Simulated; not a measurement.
Initial-state core-level shifts of the berkelium ion Bk+ when its valence configuration changes from [Rn] 5f9 7s1. All-electron calculation, scalar-relativistic Kohn-Sham, PBE, spin-polarised, spherical densities, point nucleus; open shells are filled with parallel spins first (spin-orbit coupling, left out, can overturn this in heavy ions). Program: a radial shooting solver on a logarithmic mesh with Libxc functionals. Shifts are changes of the shell-averaged eigenvalues in eV (positive: less bound).

\begin{tabular}{lrrrr}
valence & 3p & 4f & 5s & 5p \\ \hline
5f8 7s2 & -6.668 & -6.656 & -6.574 & -6.478 \\
5f9 6d1 & +0.981 & +0.982 & +0.995 & +1.005 \\
5f8.5 7s1.5 & -3.210 & -3.208 & -3.176 & -3.133 \\
5f9 7p1 & -1.576 & -1.580 & -1.586 & -1.591 \\
5f10 & +5.279 & +5.291 & +5.270 & +5.212 \\
5f8 7s1 7p1 & -8.122 & -8.112 & -8.028 & -7.929 \\
5f8 6d1 7s1 & -5.194 & -5.184 & -5.089 & -4.980 \\
5f9 7s0.5 7p0.5 & -0.798 & -0.799 & -0.802 & -0.805 \\
5f9 6d0.5 7s0.5 & +0.509 & +0.510 & +0.516 & +0.521 \\
\end{tabular}

Run times: 10 timed runs behind this took 0.38 to 0.41 s of wall time each (median 0.4 s), on one thread (processor not recorded).
